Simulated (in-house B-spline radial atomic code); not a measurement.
Ionisation energies with and without relativity, with size and susceptibility from the Dirac run. Dirac energy differences include first-order Breit, QED and recoil terms. NIST's values go from ground level to ground level; the uncertainty of those that are theory runs from under 0.1 % in few-electron ions to several per cent in heavy many-electron ones. Computed with a radial B-spline atomic code at the basis-set limit: non-relativistic Hartree-Fock and Dirac-Hartree-Fock, averages of the configuration (point nuclei without relativity, finite nuclei with it).

```tsv
ion	configuration	configuration after	ionisation non-relativistic (eV)	ionisation Dirac Breit and QED (eV)	tabulated value (eV)	tabulated kind	radius at density 0.001 (bohr)	diamagnetic susceptibility (10⁻⁶ cm³/mol)
Cu	[Ar] 3d10 4s1	[Ar] 3d10	6.408	6.560	7.72638	measured	4.113	-25.148
Zn	[Ar] 3d10 4s2	[Ar] 3d10 4s1	7.635	7.786	9.394197	measured	4.313	-27.234
Ga	[Ar] 3d10 4s2 4p1	[Ar] 3d10 4s2	?	?	?	measured	?	?
Xe	[Kr] 4d10 5s2 5p6	[Kr] 4d10 5s2 5p5	11.685	11.668	12.12984	measured	4.414	-48.469
Pr	[Xe] 4f3 6s2	[Xe] 4f3 6s1	4.307	4.499	5.4702	semi-empirical	5.459	-76.266
Tb	[Xe] 4f9 6s2	[Xe] 4f9 6s1	?	?	?	measured	?	?
Dy	[Xe] 4f10 6s2	[Xe] 4f10 6s1	4.624	4.913	5.939061	measured	5.266	-65.732
Er	[Xe] 4f12 6s2	[Xe] 4f12 6s1	?	?	?	measured	?	?
Ir	[Xe] 4f14 5d7 6s2	[Xe] 4f14 5d7 6s1	6.445	7.758	8.96702	measured	4.597	-52.646
Ac	[Rn] 6d1 7s2	[Rn] 7s2	6.057	4.277	5.380235	measured	5.625	-92.229
Cm	[Rn] 5f7 6d1 7s2	[Rn] 5f7 7s2	6.504	4.343	5.992241	measured	5.314	-80.238
Es	[Rn] 5f11 7s2	[Rn] 5f11 7s1	4.382	5.260	6.3684	measured	5.162	-74.216
```

Task: Fill in the row of Ga.

Result: ionisation non-relativistic (eV): 5.477; ionisation Dirac Breit and QED (eV): 5.444; tabulated value (eV): 5.999302; radius at density 0.001 (bohr): 4.502; diamagnetic susceptibility (10⁻⁶ cm³/mol): -32.111.

Task: Fill in the row of Tb.

Result: ionisation non-relativistic (eV): 4.582; ionisation Dirac Breit and QED (eV): 4.856; tabulated value (eV): 5.8638; radius at density 0.001 (bohr): 5.292; diamagnetic susceptibility (10⁻⁶ cm³/mol): -67.058.

Task: Fill in the row of Er.

Result: ionisation non-relativistic (eV): 4.706; ionisation Dirac Breit and QED (eV): 5.028; tabulated value (eV): 6.1077; radius at density 0.001 (bohr): 5.216; diamagnetic susceptibility (10⁻⁶ cm³/mol): -63.22.

Timing: 48 timed runs behind this needed 0.05 to 3.4 s of wall time each (median 0.77 s), on one thread (processor not recorded).
